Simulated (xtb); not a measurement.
xtb input (GFN-FF):

```bash
xtb mol.xyz --gfnff --opt tight --chrg 1 --uhf 0
```
mol.xyz:
```
3

In     0.00000000     0.00000000     0.00000000
Cl     0.00000000     0.00000000     2.22420773
Cl    -0.00000000    -0.00000000    -2.22420773
```

Output:

```
           -------------------------------------------------
          |                Calculation Setup                |
           -------------------------------------------------

          ==================== Thresholds ====================
          CN  :   150.00000
          rep :   500.00000
          disp:  2500.00000
          HB1 :   250.00000
          HB2 :   450.00000

          Pauling EN used:
          Z :17  EN :  3.16
          Z :49  EN :  1.78
          electric field strengths (au): 0.000

           -------------------------------------------------
          |           Force Field Initialization            |
           -------------------------------------------------

          distances ...
          ----------------------------------------
          generating topology and atomic info file ...
          pair mat ...
          computing topology distances matrix with Floyd-Warshall algo ...
          making topology EEQ charges ...
          #fragments for EEQ constrain: 1
          ----------------------------------------
          generating topology and atomic info file ...
          pair mat ...
          computing topology distances matrix with Floyd-Warshall algo ...
          making topology EEQ charges ...
          #fragments for EEQ constrain: 1
          rings ...
          # BATM   0
          # H in HB   0
          doing iterative Hueckel for 2 subsystem(s) ...

  atom   neighbors  erfCN metchar sp-hybrid imet pi  qest     coordinates
    1  In      2    1.92   0.01         1    1    0   0.316    0.000000    0.000000    0.000000
    2  Cl      1    0.98   0.00         0    0    0   0.342    0.000000    0.000000    4.203143
    3  Cl      1    0.98   0.00         0    0    0   0.342   -0.000000   -0.000000   -4.203143

          #atoms :   3
          #bonds :   2
          #angl  :   1
          #tors  :   0
          #nmol  :   1
          #optfrag :   1
           -------------------------------------------------
          |                   G F N - F F                   |
          |          A general generic force-field          |
          |                  Version 1.0.3                  |
           -------------------------------------------------
          Number of HB bonds (bound hydrogen)     0
          Number of HB bonds (unbound hydrogen)   0
          Number of XB bonds                      0

 E+G (total)                   0 d,  0 h,  0 min,  0.000 sec
 distance/D3 list               ...        0 min,  0.000 sec (  1.179%)
[...]
.............................. CYCLE    4 ..............................
........................................................................
     iter. time                 ...        0 min,  0.000 sec
 * total energy  :     1.3449362 Eh     change       -0.3521780E-04 Eh
   gradient norm :     0.0001558 Eh/α   predicted    -0.3303117E-04 (  -6.21%)
   displ. norm   :     0.0037966 α      lambda       -0.3955947E-06
   maximum displ.:     0.0037966 α      in ANC's #3, #4, #1, ...

........................................................................
.............................. CYCLE    5 ..............................
........................................................................
     iter. time                 ...        0 min,  0.000 sec
 * total energy  :     1.3449360 Eh     change       -0.1588977E-06 Eh
   gradient norm :     0.0000719 Eh/α   predicted    -0.1971925E-06 (  24.10%)
   displ. norm   :     0.0011987 α      lambda       -0.5928780E-07
   maximum displ.:     0.0011987 α      in ANC's #3, #4, #1, ...

   *** GEOMETRY OPTIMIZATION CONVERGED AFTER 5 ITERATIONS ***

------------------------------------------------------------------------
 total energy gain   :        -0.0116078 Eh       -7.2840 kcal/mol
 total RMSD          :         0.3155182 a0        0.1670 Å
 total power (kW/mol):        -6.0952668 (step)********** (real)
------------------------------------------------------------------------

 ANCopt (total)                0 d,  0 h,  0 min,  0.002 sec
 optimizer setup                ...        0 min,  0.000 sec (  9.159%)
 model hessian                  ...        0 min,  0.000 sec (  2.048%)
 ANC generation                 ...        0 min,  0.000 sec ( 15.318%)
 coordinate transformation      ...        0 min,  0.000 sec (  2.474%)
 single point calculation       ...        0 min,  0.000 sec ( 15.073%)
 optimization log               ...        0 min,  0.000 sec ( 14.411%)
 hessian update                 ...        0 min,  0.000 sec (  0.902%)
 rational function              ...        0 min,  0.000 sec ( 22.515%)

================
 final structure:
================
3
 xtb: 6.7.1
In          -0.00000000000000        0.00000000000000        0.00000000015090
Cl           0.00000000000000       -0.00000000000000        2.42869727468761
Cl           0.00000000000000        0.00000000000000       -2.42869727483851
Note: The following floating-point exceptions are signalling: IEEE_UNDERFLOW_FLAG IEEE_DENORMAL
normal termination of xtb

 Bond Distances (Angstroems)
 ---------------------------
In1-Cl2=2.4287       In1-Cl3=2.4287       Cl2-In1=2.4287       Cl3-In1=2.4287
 In Cl Rav=2.4287 sigma=0.0000  Rmin=2.4287  Rmax=2.4287     2

 selected bond angles (degree)
 --------------------
Cl3-In1-Cl2=180.00

 selected dihedral angles (degree)
 ---------------------------------

           -------------------------------------------------
          |                Final Singlepoint                |
           -------------------------------------------------
         :::::::::::::::::::::::::::::::::::::::::::::::::::::
         ::                     SUMMARY                     ::
         :::::::::::::::::::::::::::::::::::::::::::::::::::::
         :: total energy               1.344935998588 Eh    ::
         :: gradient norm              0.000071897603 Eh/a0 ::
         ::.................................................::
         :: bond energy               -0.065388319932 Eh    ::
         :: angle energy               0.000000000000 Eh    ::
         :: torsion energy             0.000000000000 Eh    ::
         :: repulsion energy           0.009048988450 Eh    ::
         :: electrostat energy         1.402440938816 Eh    ::
         :: dispersion energy         -0.001165608746 Eh    ::
         :: HB energy                  0.000000000000 Eh    ::
         :: XB energy                  0.000000000000 Eh    ::
         :: bonded atm energy          0.000000000000 Eh    ::
         :: external energy            0.000000000000 Eh    ::
         :: add. restraining           0.000000000000 Eh    ::
         :: total charge               1.000000000000 e     ::
         :::::::::::::::::::::::::::::::::::::::::::::::::::::

           -------------------------------------------------
          |                Property Printout                |
           -------------------------------------------------

molecular dipole:
                 x           y           z       tot (Debye)
 q only:        0.000       0.000      -0.000       0.000
           -------------------------------------------------
          |                Geometry Summary                 |
           -------------------------------------------------

      molecular mass/u    :      185.7239618
   center of mass at/Å    :       -0.0000000       0.0000000       0.0000000
  moments of inertia/u·Å² :        0.5380978E-32   0.4182434E+03   0.4182434E+03
rotational constants/cm⁻¹ :        0.3132820E+34   0.4030580E-01   0.4030580E-01

optimized geometry written to: xtbopt.xyz

           -------------------------------------------------
          | TOTAL ENERGY                1.344935998588 Eh   |
          | GRADIENT NORM               0.000071897603 Eh/α |
           -------------------------------------------------
########################################################################
[WARNING] Runtime exception occurred
-1- gfnff_setup: Could not read topology file.
########################################################################

------------------------------------------------------------------------
------------------------------------------------------------------------
 total:
 SCF:
 ANC optimizer:
```

It need not be the lowest isomer of its formula.
